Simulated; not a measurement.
CuC₂N₂, that is [Cu(CN)2]- with one electron fewer, relaxed as a doublet with UKS r2SCAN-D4/def2-SVPD, starting from the r2SCAN-D4/def2-SVPD geometry of the charge -1 singlet. Force threshold 0.02 eV/Å.

Start:

```tsv
atom	x (Å)	y (Å)	z (Å)
Cu1	0.0001	0.0028	0.0027
C2	1.6088	-0.6652	0.6601
N3	2.6207	-1.0921	1.0718
C4	-1.6086	0.6681	-0.6578
N5	-2.6211	1.0864	-1.0768
```

| step | energy (eV) | largest force component (eV/Å) | SCF passes |
| --- | --- | --- | --- |
| 1 | -49679.2300 | 0.779 | 24 |
| 2 | -49679.2345 | 0.056 | 28 |
| 3 | -49679.2349 | 0.009 | 32 |

Force components are those of the run's own axes.

End:

```xyz
5

Cu    0.0001    0.0024    0.0022
C     1.6160   -0.6689    0.6629
N     2.6234   -1.0924    1.0734
C    -1.6159    0.6710   -0.6611
N    -2.6237    1.0879   -1.0773
```

By distances, no bond broke or formed. The bond that changes most is Cu1–C4, from 1.86 to 1.87 Å (atoms count from 1).

No frequencies were taken in this run, so the end may be a saddle point.

Run time 7.5 s (4 threads of Arm Neoverse V2 on a shared host).
